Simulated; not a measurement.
The numbers below are computed, except where a source is named.
Question: Coulomb parameter of the 5d shell of neutral tantalum in the model configuration [Xe] 4f14 5d3.5 6s1.5, as a second difference U = [E(n + 0.25) + E(n - 0.25) - 2 E(n)] / (0.25)^2 with all orbitals relaxed. "Bare": the charge of the atom changes with n. "Screened": the 6s shell takes up the change at fixed total charge, which measures U(5d,5d) + U(6s,6s) - 2 U(5d,6s). Code: a radial shooting solver on a logarithmic mesh with Libxc functionals. Model: scalar-relativistic Kohn-Sham, SCAN, spin-unpolarised, spherical densities, finite nucleus; meta-GGA in the generalised Kohn-Sham scheme; Fermi nuclear charge, rms radius 5.3507 fm. Estimate both.

Answer: U(bare) = 7.041 eV, U(screened by 6s) = 0.107 eV, against the Slater integral F0(5d,5d) = 10.820 eV with frozen orbitals. The step up makes a negative ion, whose loosely bound charge lowers the bare value.

Timing: 5 timed runs behind this needed 0.15 to 0.16 s of wall time each (median 0.15 s), on one thread (processor not recorded).
